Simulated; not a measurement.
The boron ion B3+, 2 electrons, occupied as [He].

Calculated with a radial shooting solver on a logarithmic mesh with Libxc functionals: Dirac Kohn-Sham, PBE, spin-unpolarised, spherical densities, finite nucleus; Fermi nuclear charge, rms radius 2.406 fm.

Energy parts (hartree):
part                     energy
total                 -21.98899
kinetic                21.95790
electron-nucleus      -46.84069
Hartree                 5.78219
exchange-correlation   -2.88840

Orbitals (lengths in bohr, moments of r in powers of bohr):
orbital,occ.,eigenvalue (hartree),<r^4>,small-component weight
1s1/2,2,-8.50310,0.05469,2.92e-04

The highest occupied level is 1s1/2 at -231.38 eV. The density falls to 0.001 e/bohr^3 at r = 1.23 bohr.

Timing: the run behind this took 0.02 s of wall time on one thread (processor not recorded).
